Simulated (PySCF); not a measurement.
difluoro(fluorosilyl)silane (F3H3Si2), SMILES F[SiH2][SiH](F)F. Heavy atoms are numbered as in [SiH2:1]([F:2])[SiH:3]([F:4])[F:5]. Hydrogens are named by the atom that carries them.

Coordinates come from a ωB97X-D3(BJ)/def2-SVP optimisation. One conformer was computed; it need not be the lowest.

These are HF/def2-TZVP (PySCF) values and carry that method's errors.

ESP charges are fitted to the potential on shells at 1.4 to 2.0 van der Waals radii. Atomic charges (e), one atom of each kind:

```tsv
atom	ESP fit	meta-Löwdin	IAO	Mulliken	Löwdin
Si1 (SiH2)	0.41	0.83	0.94	0.51	0.22
F2	-0.28	-0.57	-0.60	-0.43	-0.09
Si3 (SiH)	0.66	1.25	1.37	0.87	0.15
F4	-0.31	-0.56	-0.59	-0.42	-0.07
H on Si1	-0.05	-0.13	-0.17	-0.03	-0.05
H on Si3	-0.08	-0.14	-0.19	-0.04	-0.05
```

Problem. Give the Mayer and Wiberg (Löwdin basis) orders of the bonds. (Estimate from the structure and the level; the computed values follow.)

Solution. 
```json
[
 {"bond": "Si1–F2", "Mayer": "0.93", "Wiberg": "1.60"},
 {"bond": "Si1–Si3", "Mayer": "0.96", "Wiberg": "1.05"},
 {"bond": "Si3–F4", "Mayer": "0.96", "Wiberg": "1.62"},
 {"bond": "Si3–F5", "Mayer": "0.97", "Wiberg": "1.62"}
]
```
